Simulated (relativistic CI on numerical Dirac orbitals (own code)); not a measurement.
Radial Dirac CI calculation of Te XLV.

Command:

```sh
python run_levels.py task.json out
```

Input:

```
atom Te  Z=52  charge=44  electrons=8
nucleus A=130  rms_radius_fm=4.7423
hamiltonian dirac-coulomb  breit=on  qed=on  c_scale=1
orbitals kli  potential=per-configuration
slater_scale 1
correlation none
mixing on
grid step=0.0125 r_max=2.03
scf mixing=0.4 start=green max_iterations=30 tolerance=2e-08 node_fill=0.05
configurations
  [He] 2s2 2p4
  [He] 2s 2p5
  [He] 2p6
  [He] 2p5 3s
  [He] 2p5 3p
end
```

Output:

```
SCF 1: [He] 2s2 2p4
 iter      energy (Ha)   residual   last orbital (Ha)
    1     -4590.848139   2.90e+00   -325.94161
    2     -4596.348406   1.72e+00   -304.71707
    3     -4599.324332   3.37e-02   -275.05394
    4     -4599.326323   6.04e-03   -275.31599
    5     -4599.326383   4.34e-05   -275.21598
    6     -4599.326384   1.02e-05   -275.21615
    7     -4599.326384   1.60e-07   -275.21607
    8     -4599.326384   3.70e-09   -275.21606
SCF 2: [He] 2s 2p5
 iter      energy (Ha)   residual   last orbital (Ha)
    1     -4573.489096   2.97e+00   -325.94161
    2     -4579.473167   1.76e+00   -304.19524
    3     -4582.700228   3.33e-02   -273.95027
    4     -4582.702577   6.40e-03   -274.17702
    5     -4582.702625   9.00e-05   -274.07173
    6     -4582.702625   1.45e-05   -274.07141
    7     -4582.702625   2.08e-07   -274.07133
    8     -4582.702625   3.63e-09   -274.07132
SCF 3: [He] 2p6
 iter      energy (Ha)   residual   last orbital (Ha)
    1     -4554.549216   3.04e+00   -325.94161
    2     -4561.095647   1.80e+00   -303.67603
    3     -4564.605503   3.87e-02   -272.77187
    4     -4564.609422   1.03e-02   -273.08577
    5     -4564.609523   1.01e-04   -272.93774
    6     -4564.609524   2.93e-05   -272.93987
    7     -4564.609524   5.00e-08   -272.93939
    8     -4564.609524   1.96e-08   -272.93939
SCF 4: [He] 2p5 3s
 iter      energy (Ha)   residual   last orbital (Ha)
    1     -4403.768801   2.93e+00   -141.97286
    2     -4409.089143   1.74e+00   -134.32631
    3     -4411.912961   3.13e-02   -123.90976
    4     -4411.916998   7.65e-03   -123.82272
      ... 4 steps not shown
SCF 5: [He] 2p5 3p
 iter      energy (Ha)   residual   last orbital (Ha)
    1     -4398.876165   2.91e+00   -137.89295
    2     -4404.384626   1.73e+00   -129.57376
    3     -4407.353199   3.09e-02   -118.33955
    4     -4407.355145   7.72e-03   -118.27128
    5     -4407.355204   4.18e-05   -118.23110
    6     -4407.355205   6.66e-06   -118.23113
    7     -4407.355205   4.46e-07   -118.23110
    8     -4407.355205   3.73e-09   -118.23109
orbital energies (Ha): 1s -1291.8016  2s -294.3255  2p1/2 -286.1712  2p3/2 -275.2161
configuration averages (Ha): Dirac-Coulomb, Breit, QED
  2s2 2p4                      -4599.326384    3.449239    3.265656
  2s 2p5                       -4582.702625    3.520783    3.082865
  2p6                          -4564.609524    3.623415    2.900897
  2p5 3s                       -4411.916712    3.350883    2.939768
  2p5 3p                       -4407.355205    3.365208    2.890122
levels: no., configuration, term, J, E (cm-1), weight
   1 2s2 2p4                3P   2                0.0  0.71
   2 2s2 2p4                1S   0           287310.5  0.61
   3 2s2 2p4                3P   1          2273152.7  1.00
   4 2s2 2p4                1D   2          2405879.0  0.71
   5 2s 2p5                 3P*  2          4276630.2  1.00
   6 2s 2p5                 1P*  1          4687251.3  0.52
   7 2s2 2p4                3P   0          4782827.0  0.61
   8 2s 2p5                 3P*  0          6611529.8  1.00
   9 2s 2p5                 3P*  1          6870150.6  0.52
  10 2p6                    1S   0          9230801.2  0.99
  11 2p5 3s                 3P*  2         41835942.3  1.00
  12 2p5 3s                 1P*  1         41881140.1  0.65
  13 2p5 3p                 3P   1         42389720.4  0.48
  14 2p5 3p                 3D   2         42407150.6  0.51
lowest total energy -4599.893857 Ha
end: converged
```

Against the reference input this run has: end of the grid at 2.03 bohr, iteration limit 30. The reference run ends at -4599.893857 Ha with Breit and QED terms. The change (end of the grid at 2.03 bohr, iteration limit 30) leaves the energy and the levels as they were.
